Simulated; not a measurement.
CH3O3Re⁻, that is ReO3(CH3) with one electron more. Charge -1, multiplicity 2. Geometry PBE0-D4/def2-SVP, that of the neutral singlet; atoms count from 1.

```xyz
8

Re   -0.169   -0.886    0.421
O    -1.271   -1.682   -0.595
O     1.337   -1.664    0.493
O    -0.812   -0.557    1.957
C     0.183    0.956   -0.455
H     0.601    0.804   -1.462
H     0.898    1.519    0.164
H    -0.766    1.510   -0.525
```

In the def2 sets Re takes a core potential; there is no spin–orbit coupling. The highest occupied level of the charge -1 doublet lies above zero (up to 1.14 eV). By energy differences its removal costs 0.90 eV (vertical, to the charge 0 singlet, at PBE0-D4/def2-TZVPD); a positive level beside a positive removal energy at the same level points to self-interaction error.

**Question.** Estimate the Mulliken populations from the PBE0/def2-TZVPD orbitals of the program.

**Answer.** 
```tsv
atom	charge (e)	spin (α − β)	d electrons
Re1	1.50	0.68	4.38
O2	-0.76	0.16	–
O3	-0.73	-0.01	–
O4	-0.76	0.16	–
C5	-0.94	-0.01	–
H6	0.23	0.02	–
H7	0.23	0.02	–
H8	0.23	-0.01	–
```
Mulliken values and Mayer orders depend strongly on the basis. With diffuse functions, as here, like atoms can get unlike values, and bond orders can come out too low or too high.

**Question.** Where does the spin sit?

**Answer.** Summed by element: Re 0.68, O 0.31, C -0.01, H 0.02, of 1 unpaired in all. Largest on single atoms: Re1 0.68, O2 0.16, O4 0.16.

**Question.** And the Mayer bond orders between bonded heavy atoms (over 0.3)?

**Answer.** Re1–O2 1.57 (1.70 Å); Re1–O3 1.63 (1.70 Å); Re1–O4 1.57 (1.70 Å); Re1–C5 0.84 (2.07 Å).
